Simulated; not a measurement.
Program: an electronic-structure code.

Input:

```yaml
crystal:
  periodic: [false, false, false]
  atoms:
    - { symbol: Si, position_ang: [-0.021924, -0.1659, -0.451215] }
    - { symbol: H, position_ang: [-0.080817, -0.104679, 1.004888] }
    - { symbol: O, position_ang: [1.540772, -0.001995, -1.102174] }
    - { symbol: C, position_ang: [2.411655, -1.047373, -0.599812] }
    - { symbol: H, position_ang: [2.064023, -2.070303, -0.854629] }
    - { symbol: H, position_ang: [3.4033, -0.906699, -1.066929] }
    - { symbol: H, position_ang: [2.554959, -1.009347, 0.501415] }
    - { symbol: O, position_ang: [-0.805746, 1.160587, -1.175662] }
    - { symbol: C, position_ang: [-2.128663, 1.36262, -0.620801] }
    - { symbol: H, position_ang: [-2.145501, 1.42518, 0.488445] }
    - { symbol: H, position_ang: [-2.51114, 2.323935, -1.010484] }
    - { symbol: H, position_ang: [-2.855063, 0.576931, -0.918923] }
    - { symbol: O, position_ang: [-0.618434, -1.677232, -0.976109] }
    - { symbol: C, position_ang: [-1.59305, -2.239124, -0.067391] }
    - { symbol: H, position_ang: [-1.285064, -2.210895, 0.999643] }
    - { symbol: H, position_ang: [-2.587452, -1.747307, -0.132402] }
    - { symbol: H, position_ang: [-1.738054, -3.300999, -0.341459] }
basis:
  gaussian: { orbitals: STO-3G }
hamiltonian:
  xc: pbe0
  dispersion: d4
md:
  timestep: 0.5
  n_steps: 25
  ensemble: langevin
  temperature: 300.0
  initial_velocities: maxwell_boltzmann
  seed: 318731
  nose_hoover: { tau: 20.0, chain_length: 5 }
```

Launched with:

```bash
$ dft run input.yaml --threads 1 --pin off --max-ram 2048MiB --backend cpu --events-out ev --progress --plain --runs-dir out
```

Question: What does the program answer?

Answer: The program refused the input.

```
Error: YAML parse error: error: line 29 column 13: unknown variant `langevin`, expected one of nve, nve_milne, nvt_langevin, nvt_nose_hoover, npt_langevin
  --> <input>:29:13
   |
27 |   timestep: 0.5
28 |   n_steps: 25
29 |   ensemble: langevin
   |             ^ unknown variant `langevin`, expected one of nve, nve_milne, nvt_langevin, nvt_nose_hoover, npt_langevin
30 |   temperature: 300.0
31 |   initial_velocities: maxwell_boltzmann
```

Run time: the PBE0-D4/STO-3G dynamics run behind this (17 atoms in its input) lasted 0.03 s of wall time on one thread of Arm Neoverse V1. The host was shared, and the program was a development build.
